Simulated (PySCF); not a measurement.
This PySCF input asks for the NMR shieldings of (Me)2Al-NH-SiH3; the geometry comes from PBE0-D3(BJ)/def2-SVP.

```python
import basis_set_exchange as bse
import numpy as np
from pyscf import gto, dft
from pyscf.prop import nmr

atoms = """
Al    0.645424   -0.156148    0.009653
C     2.137843   -1.127190   -0.804391
C     0.764744    0.868577    1.669344
N    -0.935757   -0.260953   -0.848123
Si   -2.494472    0.394789   -0.453663
H     3.067081   -1.045875   -0.218466
H     1.907995   -2.201136   -0.911525
H     2.356611   -0.752000   -1.819024
H     1.785263    1.245349    1.844710
H     0.508332    0.233169    2.535371
H     0.074974    1.727021    1.690824
H    -0.932287   -0.824527   -1.697161
H    -3.517199   -0.662831   -0.160799
H    -2.344213    1.246463    0.764651
H    -3.057128    1.239182   -1.557408
"""
names = {"Al": "pcSseg-2", "C": "pcSseg-1", "N": "pcSseg-1", "Si": "pcSseg-1", "H": "pcSseg-1"}
basis = {el: gto.basis.parse(bse.get_basis(n, elements=[el], fmt="nwchem")) for el, n in names.items()}
mol = gto.M(atom=atoms, basis=basis, charge=0, verbose=0)
mf = dft.RKS(mol, xc="PBE")
mf.grids.level = 2
mf.grids.alignment = dft.numint.BLKSIZE   # the property module wants whole blocks of grid points
mf.conv_tol = 1e-9
mf.kernel()

calc = nmr.RKS(mf)   # GIAO
sigma = calc.kernel()   # uncoupled for a functional without exact exchange
for i, s in enumerate(sigma):   # ppm
    w = np.linalg.eigvalsh((s + s.T) / 2)
    print("%2d %-2s iso %8.1f  s11 %8.1f  s22 %8.1f  s33 %8.1f" % (i, mol.atom_pure_symbol(i), w.mean(), *w))
```

Question: What does it print?

Answer: 
```
 0 Al iso    300.3  s11    236.5  s22    305.4  s33    358.8
 1 C  iso    192.4  s11    189.3  s22    192.2  s33    195.7
 2 C  iso    193.4  s11    187.1  s22    195.0  s33    198.2
 3 N  iso    212.7  s11    151.3  s22    239.6  s33    247.1
 4 Si iso    394.3  s11    346.7  s22    367.8  s33    468.2
 5 H  iso     31.7  s11     27.3  s22     29.2  s33     38.5
 6 H  iso     31.6  s11     27.5  s22     29.2  s33     38.2
 7 H  iso     31.6  s11     27.5  s22     29.1  s33     38.2
 8 H  iso     31.7  s11     27.5  s22     28.9  s33     38.5
 9 H  iso     31.5  s11     27.8  s22     28.7  s33     38.2
10 H  iso     31.2  s11     26.3  s22     29.5  s33     37.8
11 H  iso     30.5  s11     23.4  s22     29.5  s33     38.5
12 H  iso     26.3  s11     22.7  s22     24.4  s33     31.8
13 H  iso     26.3  s11     22.7  s22     26.7  s33     29.6
14 H  iso     26.3  s11     22.7  s22     24.3  s33     31.8
```

These numbers come from an equivalent density-fitted implementation of the same equations, which agrees with the script to about 0.01 ppm for H and up to a few tenths of a ppm for heavy atoms, so last digits may differ.

Question: Turn these shieldings into chemical shifts. Scale: [Al(H2O)6]3+ for ²⁷Al (σ = 560.82 ppm); ¹³C (σ = 180.03 ppm), ²⁹Si (σ = 334.61 ppm), ¹H (σ = 31.20 ppm) against TMS; NH3 for ¹⁵N (σ = 265.06 ppm) (reference shieldings calculated alike).

Answer: Averaging equivalent atoms: Al 0: 260.6; C 1/2: -12.9; N 3: 52.4; Si 4: -59.6; H 12/13/14: 4.90; H 11: 0.70; H 5/6/7/8/9/10: -0.35 ppm. Experimental scales use liquid or dissolved standards, which lie at an offset from isolated NH3 (liquid NH3: subtract about 20 ppm).

Size and cost of the density-fitted run: 168 basis functions, 15 s wall time on 1 thread of an Intel Xeon 6975P-C, shared host; peak memory 0.93 GiB.
